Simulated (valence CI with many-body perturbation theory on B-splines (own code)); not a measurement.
Cf²⁵⁺: fill in the table

Level of theory: relativistic CI+MBPT: five valence electrons over a frozen Dirac-Fock core [Xe] 4f14, a basis of 7 s, 7 p, 8 d, 6 f, 4 g, 1 h functions for each j, with the one-electron correlation potential Σ1, the two-electron term Σ2, the three-electron term Σ3, Breit, model QED; selected CI, second order for the rest (own B-spline code, finite nucleus).

No measured levels were compared; by estimate terms of the open shell hold to 2 to 4 % of their energy, and close levels can change places. Only levels of the ground parity were solved; by the run's estimate the other parity begins above the list, which can be wrong where configurations are misplaced.

```tsv
Level	E (eV)
(5d3/2^4 5d5/2) J=5/2	0.000
(5d3/2^3 5d5/2^2) J=5/2 [a]	?
(5d3/2^3 5d5/2^2) J=7/2 [a]	15.563
(5d3/2^3 5d5/2^2) J=3/2 [a]	15.908
(5d3/2^3 5d5/2^2) J=11/2	16.288
(5d3/2^3 5d5/2^2) J=9/2	?
(5d3/2^3 5d5/2^2) J=5/2 [b]	18.008
(5d3/2^3 5d5/2^2) J=1/2	?
(5d3/2^3 5d5/2^2) J=7/2 [b]	19.125
(5d3/2^3 5d5/2^2) J=3/2 [b]	23.057
(5d3/2^2 5d5/2^3) J=5/2 [a]	?
(5d3/2^2 5d5/2^3) J=7/2 [a]	?
(5d3/2^2 5d5/2^3) J=11/2	30.609
(5d3/2^2 5d5/2^3) J=9/2 [a]	30.927
(5d3/2^2 5d5/2^3) J=1/2 [a]	31.618
(5d3/2^2 5d5/2^3) J=13/2	32.159
(5d3/2^2 5d5/2^3) J=3/2 [a]	32.269
(5d3/2^2 5d5/2^3) J=5/2 [b]	32.463
(5d3/2^2 5d5/2^3) J=9/2 [b]	?
(5d3/2^2 5d5/2^3) J=7/2 [b]	34.474
```

Levels are named by their leading jj configuration (3d3/2^4 stands for four electrons in 3d with j = 3/2), which in mixed levels can hold well under half, so a name can repeat and another be missing. Letters in brackets count levels of one name in rising energy.

Question: The levels stand in rising order. What does the calculation give for the missing energies?

Answer: (5d3/2^3 5d5/2^2) J=5/2 [a] 12.616; (5d3/2^3 5d5/2^2) J=9/2 17.274; (5d3/2^3 5d5/2^2) J=1/2 18.730; (5d3/2^2 5d5/2^3) J=5/2 [a] 28.039; (5d3/2^2 5d5/2^3) J=7/2 [a] 30.114; (5d3/2^2 5d5/2^3) J=9/2 [b] 34.087.

Run time: the run behind this took 6.6 min on one thread of Arm Neoverse V1. The host was shared, so the time is rough.
